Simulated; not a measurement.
Consider the hydrogenolysis of the Al–C bond: `C[CH](C)[Al]([NH2])[CH](C)C` + H₂ → `C[CH](C)[AlH][NH2]` + `CCC`.

Computed with an electronic-structure code on PBE0-D4/def2-TZVP structures; ΔE is electronic, products minus reactants. CBS: MP2 limit from def2 TZ/QZ plus the TZ coupled-cluster correction, frozen cores. This one scheme is used for every species. Functionals use def2-TZVPP. B3LYP here is the variant with VWN-RPA as its local correlation; programs differ in this. One conformer a species, not always the lowest.

CCSD(T)/CBS gives -43.9 kJ/mol.

Question: Another level gave -63.5 kJ/mol. Which?
A. BHLYP/def2-TZVPP
B. B3LYP/def2-TZVPP
C. CCSD(T)/def2-TZVPP
D. r2SCAN0/def2-TZVPP

Answer: B. B3LYP -63.5, CCSD(T)/def2-TZVPP -45.3, BHLYP -68.6, r2SCAN0 -52.5 kJ/mol.

Largest T1 diagnostic among the species: 0.010.

Leaving LDA and LC-ωPBE aside and taking each functional with its dispersion term where it has one, the values, not all of them listed here, spread over 26.2 kJ/mol, from B97M-V to revPBE-D4. LDA lies +8.3 kJ/mol from PBE without D4. From BLYP to BHLYP (50 % exact exchange), in def2-TZVPP and without D4, ΔE moves by −6.8 kJ/mol. The D4 term adds +17.6 kJ/mol with B3LYP and +10.8 kJ/mol with PBE0; it sums over pairs of atoms, weighted by their polarisabilities, and B3LYP, whose exchange is more repulsive, gets the larger term.

CCSD(T)/CBS has its own doubt, a few kJ/mol and more with outer-core shells, so smaller differences from it don't rank the levels.

Wall times of runs on species here (2 to 24 atoms): PBE0-D4/def2-TZVPP single point (4 runs), 0.05 to 7 s each on 2 to 4 threads, plus one NVIDIA H100 GPU for 2 of the runs; PBE0-D4/def2-TZVP vibrational analysis (3 runs), 0.15 s to 3.3 min each on 2 threads, plus one NVIDIA H100 GPU for one of the runs. The processor was AMD EPYC 7R13 (where recorded). Some hosts and some GPUs were shared with other jobs. The program was a development build.
